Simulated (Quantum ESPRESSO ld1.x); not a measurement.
All-electron atom: Te VII in [Kr] 4d10 (the NIST ground configuration).

Calculated with ld1.x of Quantum ESPRESSO 7.5: non-relativistic Kohn-Sham, LDA (Slater exchange, VWN5 correlation), spin-polarised, spherical densities, point nucleus; relativity is left out, which matters for an element this heavy.

Energy parts (Ry):
total: -13201.2035
kinetic: 13194.3338
electron-nucleus: -31117.4290
Hartree: 5048.8031
exchange-correlation: -326.9114

Orbitals (lengths in bohr, moments of r in powers of bohr):
orbital  occ.  eigenvalue (Ry)      <r^4>
1s          2       -2237.1348  3.315e-06
2s          2        -339.4472  0.0005911
2p          6        -319.0284  0.0003849
3s          2         -71.6512    0.02519
3p          6         -63.0992    0.02420
3d         10         -47.1545    0.01988
4s          2         -16.4418     0.7388
4p          6         -13.4852     0.9283
4d         10          -8.4510      1.746

The highest occupied level is 4d at -114.98 eV. Virial ratio -V/T = 2.00052.

Run time: the run behind this took 0.62 s on one thread (processor not recorded).
